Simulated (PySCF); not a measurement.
# Telling isomers of C4H4O3Si apart by NMR

- geometry from GFN2-xTB
- NMR shieldings at PBE0/pcSseg-1/GIAO
- run in PySCF
- equivalent nuclei averaged, relativity neglected, single conformer, no solvent model

Chemical shifts δ = σref − σ; 1H (31.72 ppm) and 13C (186.93 ppm) vs TMS, all at this level. Where no couplings were computed, multiplicities follow the n + 1 count of equivalent neighbours, and m marks all less simple cases (inequivalent or close neighbours, rings, F or P nearby). Shifts are as computed. Against solution values, carbons near 30 ppm lie about +3 ppm off and those near 130 ppm about +5 ppm. Of 1211 compounds with measured shifts, 218 miss one by over three times the rms of a fit or turn the order of signals round; such compounds aren't used in these exercises.

(1) Tabulate the signals of `O=COC1=CC(=O)[SiH2]1`, `O=COC1=C[SiH2]C1=O`, `O=c1cc(O[SiH3])c1=O`, `O=C=C1CC(=O)[SiH2]O1` and their relative energies.

(2) What is the quickest way to tell O=c1cc(O[SiH3])c1=O from O=C=C1CC(=O)[SiH2]O1?

(3) What is the quickest way to tell O=COC1=CC(=O)[SiH2]1 from O=COC1=C[SiH2]C1=O?

(4) What is the quickest way to tell O=COC1=C[SiH2]C1=O from O=C=C1CC(=O)[SiH2]O1?

Answers

(1) 
```tsv
SMILES	carbon types	δC	δH	E rel. (kcal/mol)
O=COC1=CC(=O)[SiH2]1	2×C 2×CH	222.4, 196.5, 164.3, 149.0	8.28 (s, 1H), 6.67 (s, 1H), 5.35 (s, 2H)	9.4
O=COC1=C[SiH2]C1=O	2×C 2×CH	215.6, 171.6, 166.4, 163.4	9.36 (t, 1H), 8.24 (s, 1H), 5.05 (m, 2H)	11.1
O=c1cc(O[SiH3])c1=O	3×C 1×CH	210.8, 207.3, 195.1, 183.3	9.13 (s, 1H), 5.32 (s, 3H)	0.0
O=C=C1CC(=O)[SiH2]O1	3×C 1×CH2	254.6, 248.0, 91.2, 41.8	4.85 (s, 2H), 3.64 (s, 2H)	7.2
```

Energies are electronic energies at PBE0/pcSseg-1 on these geometries, without zero-point or thermal terms, each for the one conformer computed, which needn't be the lowest.

(2) Both give the same number of carbon signals, but DEPT or the intensities differ. The first has a unsaturated ring CH at 183.3 ppm, the second a terminal carbon of a ketene (C) at 91.2 ppm. Their most deshielded carbons lie at 210.8 and 254.6 ppm. In the proton spectra the most deshielded non-exchanging signals are 9.13 (s, 1H) and 4.85 (s, 2H).

(3) Both give the same number of carbon signals, with the same numbers of each carbon type, so the positions decide. The first has an alkene carbon bearing oxygen (C) at 196.5 ppm, the second an alkene carbon bearing oxygen (C) at 171.6 ppm. Their most deshielded carbons lie at 222.4 and 215.6 ppm. In the proton spectra the most deshielded non-exchanging signals are 8.28 (s, 1H) and 9.36 (t, 1H).

(4) Both give the same number of carbon signals, but DEPT or the intensities differ. The first has an alkene carbon bearing oxygen (C) at 171.6 ppm, the second a terminal carbon of a ketene (C) at 91.2 ppm. Their most deshielded carbons lie at 215.6 and 254.6 ppm. In the proton spectra the most deshielded non-exchanging signals are 9.36 (t, 1H) and 4.85 (s, 2H).

Timing: 4 timed runs behind this (PBE0/pcSseg-1 NMR shielding; inputs of 12 atoms) took 66 to 69 s of wall time each, on one thread of Intel Xeon at 2.5 GHz. The hosts were shared with other jobs, which can slow a run.
